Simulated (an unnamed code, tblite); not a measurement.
Cost and result up the ladder for cis-NiCl2(SeMe2)2 (C4H12Cl2NiSe2) (21 atoms). Charge 0, multiplicity 1. Geometry: PBE-D4/def2-SVP.

```
atom   x (Å)   y (Å)   z (Å)
 Ni1  -0.077   0.598  -0.560
 Cl2   0.857   2.553  -0.879
 Cl3  -1.302   0.892  -2.352
 Se4  -1.083  -1.454  -0.172
  C5  -0.983  -2.366  -1.906
  C6  -2.996  -1.023  -0.252
  H7  -1.265  -1.621  -2.675
  H8  -1.655  -3.244  -1.886
  H9   0.066  -2.689  -2.039
 H10  -3.142  -0.385  -1.145
 H11  -3.574  -1.966  -0.293
 H12  -3.238  -0.464   0.671
Se13   1.240   0.236   1.314
 C14   1.045   1.887   2.356
 C15   3.051   0.598   0.649
 H16   1.124   2.727   1.639
 H17   1.828   1.909   3.138
 H18   0.041   1.860   2.818
 H19   2.993   1.538   0.065
 H20   3.742   0.665   1.511
 H21   3.330  -0.251  -0.002
```

The unnamed code on 2 threads of AMD EPYC 7R13 on a shared host and a share (18 GiB) of an NVIDIA H100 80GB HBM3; xTB runs through tblite. Times are rough, summed over both states, and most runs start from the orbitals of an earlier one. No level here is sound enough to serve as a yardstick. The other state is a doublet.

The xTB rows come from tblite. Single mean-field runs in def2-TZVP are fitted with def2-universal-jkfit. HOMO above LUMO, or a gap near zero within one spin, warns that the state may not be the lowest or that an electron is smeared out. The order of the spin states hangs on the level: the triplet lies 0.82 eV below the singlet at PBE0-D4/def2-TZVP, but 0.37 eV above it at LDA (SPW92)/def2-TZVP.

Run but left out: BHLYP-D4/def2-TZVP, B2PLYP/def2-TZVP (singlet: restricted singlet, unstable in another Hartree–Fock run and untested here).

Raw xTB energies of ions are shifted by several eV.

```csv
level,functions,wall time
GFN2-xTB,73,-
GFN1-xTB,85,-
LDA (SPW92)/def2-TZVP,411,6.9 s
PBE-D4/def2-TZVP (with forces),411,8.8 s
PBE0-D4/def2-TZVP,411,11 s
r2SCAN-D4/def2-TZVP (with forces),411,11 s
```

Problem. Estimate what each level gives for the vertical IE (eV).

Solution. 
```csv
level,vertical IE (eV),remarks
GFN2-xTB,12.19,–
GFN1-xTB,13.37,–
LDA (SPW92)/def2-TZVP,7.77,"gap within one spin near zero (+1 doublet), restricted SCF unstable in HF (singlet)"
PBE-D4/def2-TZVP (with forces),7.55,restricted SCF unstable in HF (singlet)
PBE0-D4/def2-TZVP,7.74,restricted SCF unstable in HF (singlet)
r2SCAN-D4/def2-TZVP (with forces),7.61,restricted SCF unstable in HF (singlet)
```
